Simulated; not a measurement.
Reactions of CH4F3HfN, SMILES `C[NH][Hf]([F])([F])[F]`.

Isolated molecules relaxed with PBE0-D4/def2-TZVP; ΔE leaves out vibrations. CCSD(T)/CBS is the MP2 limit (def2-TZVPP, def2-QZVPP) plus CCSD(T) − MP2 in def2-TZVPP, frozen cores. This one scheme is used for every species. DFT in def2-TZVPP. Triplets are unrestricted, without spin–orbit coupling. def2 core potentials past Kr. For Ge, Hf, I outer-core shells are correlated without core-valence functions, which leaves a few kJ/mol of doubt a bond. Scalar relativity is left out up to krypton. One conformer a species, not always the lowest.

| reaction | ωB97M-V (eV) | HF/CBS(def2) (eV) | MP2/CBS(def2) (eV) | CCSD/CBS(def2) (eV) |
| --- | --- | --- | --- | --- |
| `C[NH][Hf]([F])([F])[F]` + `N=C=O` → `O=C=[N][Hf]([F])([F])[F]` + CH₃NH₂ | -0.69 | -0.92 | -0.68 | -0.71 |
| `C[NH][Hf]([F])([F])[F]` → `[CH2]` (triplet) + `[NH2][Hf]([F])([F])[F]` | 4.12 | 2.60 | 4.21 | 3.98 |
| `C[NH][Hf]([F])([F])[F]` + HCl → `[F][Hf]([F])([F])[Cl]` + CH₃NH₂ | -0.97 | -1.13 | -0.94 | -0.94 |
| `C[NH][Hf]([F])([F])[F]` + `OB(O)S` → `COB(O)S` + `[NH2][Hf]([F])([F])[F]` | 0.04 | 0.01 | 0.09 | 0.07 |
| `C[NH][Hf]([F])([F])[F]` + NH₃ → `[NH2][Hf]([F])([F])[F]` + CH₃NH₂ | 0.01 | -0.05 | 0.06 | 0.02 |
| `C[NH][Hf]([F])([F])[F]` + `[SH][GeH2][Cl]` → `[F][Hf]([F])([F])[SH]` + `C[NH][GeH2][Cl]` | 0.07 | 0.03 | 0.06 | 0.07 |
| `C[NH][Hf]([F])([F])[F]` + HI → `[F][Hf]([F])([F])[I]` + CH₃NH₂ | -0.81 | -0.98 | -0.89 | -0.82 |
| `C[NH][Hf]([F])([F])[F]` + `[CH2]1[SiH2][GeH2]1` → `C[CH]1[SiH2][GeH2]1` + `[NH2][Hf]([F])([F])[F]` | -0.31 | -0.24 | -0.37 | -0.33 |
| `C[NH][Hf]([F])([F])[F]` + H₂O → `[OH][Hf]([F])([F])[F]` + CH₃NH₂ | -0.73 | -0.85 | -0.66 | -0.69 |
| `C[NH][Hf]([F])([F])[F]` + `CCNC` → `CC[N](C)[Hf]([F])([F])[F]` + CH₃NH₂ | 0.01 | 0.12 | -0.04 | 0.01 |

Q: Give the CCSD(T)/CBS values in the same order. (An estimate is asked.)

A: the program gave: -0.68, 4.10, -0.93, 0.07, 0.04, 0.06, -0.82, -0.34, -0.66, -0.02 eV.

Largest T1 diagnostic: 0.018, for `N=C=O`.

Wall-clock times of runs on species here (2 to 16 atoms): PBE0-D4/def2-TZVPP single point (22 runs), 0.2 to 7 s each on 2 to 4 threads, plus one NVIDIA H100 GPU for one of the runs; PBE0-D4/def2-TZVP vibrational analysis (20 runs), 0.8 s to 4.4 min each on 2 to 4 threads, plus one NVIDIA H100 GPU for one of the runs. They ran on various AMD EPYC, Arm Neoverse and Intel Xeon processors (where recorded). Some hosts and some GPUs were shared with other jobs. The program was a development build.
